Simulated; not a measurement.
Reactions of CHBF$_{4}$O, SMILES `FBOC(F)(F)F`.

Isolated molecules relaxed with PBE0-D4/def2-TZVP; ΔE leaves out vibrations. CCSD(T)/CBS adds triple-zeta CCSD(T) − MP2 to the extrapolated MP2 energy (def2 sets, frozen cores). This one scheme is used for every species. DFT in def2-TZVPP. B3LYP here is the variant with VWN-RPA as its local correlation; programs differ in this. One conformer a species, not always the lowest.

```json
{"reaction": "`FBOC(F)(F)F` + `N=C=O` → `O=C=NBF` + `OC(F)(F)F`", "r2SCAN-D4 (kcal/mol)": "2.8", "PBE-D4 (kcal/mol)": "2.0", "PBE0-D4 (kcal/mol)": "2.0", "B3LYP-D4 (kcal/mol)": "2.6"}
{"reaction": "`FBOC(F)(F)F` + `O[SiH2]S` → `O[SiH2]SBF` + `OC(F)(F)F`", "r2SCAN-D4 (kcal/mol)": "12.1", "PBE-D4 (kcal/mol)": "10.2", "PBE0-D4 (kcal/mol)": "11.1", "B3LYP-D4 (kcal/mol)": "13.1"}
{"reaction": "`FBOC(F)(F)F` + `BO` → `BOBF` + `OC(F)(F)F`", "r2SCAN-D4 (kcal/mol)": "2.1", "PBE-D4 (kcal/mol)": "2.5", "PBE0-D4 (kcal/mol)": "1.7", "B3LYP-D4 (kcal/mol)": "1.8"}
{"reaction": "`FBOC(F)(F)F` + `C=CS` → `C=CSC(F)(F)F` + `OBF`", "r2SCAN-D4 (kcal/mol)": "2.6", "PBE-D4 (kcal/mol)": "0.1", "PBE0-D4 (kcal/mol)": "2.8", "B3LYP-D4 (kcal/mol)": "2.0"}
{"reaction": "`FBOC(F)(F)F` + dimethylamine → `CN(C)BF` + `OC(F)(F)F`", "r2SCAN-D4 (kcal/mol)": "-4.9", "PBE-D4 (kcal/mol)": "-6.1", "PBE0-D4 (kcal/mol)": "-5.6", "B3LYP-D4 (kcal/mol)": "-4.8"}
{"reaction": "`FBOC(F)(F)F` + NH₃ → `NBF` + `OC(F)(F)F`", "r2SCAN-D4 (kcal/mol)": "-1.6", "PBE-D4 (kcal/mol)": "-2.8", "PBE0-D4 (kcal/mol)": "-2.6", "B3LYP-D4 (kcal/mol)": "-1.7"}
```

Task: Give the CCSD(T)/CBS values in the same order. (An estimate is asked.)

Result: the program gave: 3.5, 12.8, 1.5, 2.3, -4.8, -0.8 kcal/mol.

Largest T1 diagnostic: 0.018, for `N=C=O`.

Wall times of runs on species here (4 to 12 atoms): PBE-D4/def2-TZVPP single point (15 runs), 0.45 to 9.6 s each; PBE0-D4/def2-TZVP vibrational analysis (13 runs), 7.5 s to 1.9 min each. They ran on 2 to 4 threads of various AMD EPYC, Arm Neoverse and Intel Xeon processors (where recorded). Some hosts were shared with other jobs. The program was a development build.
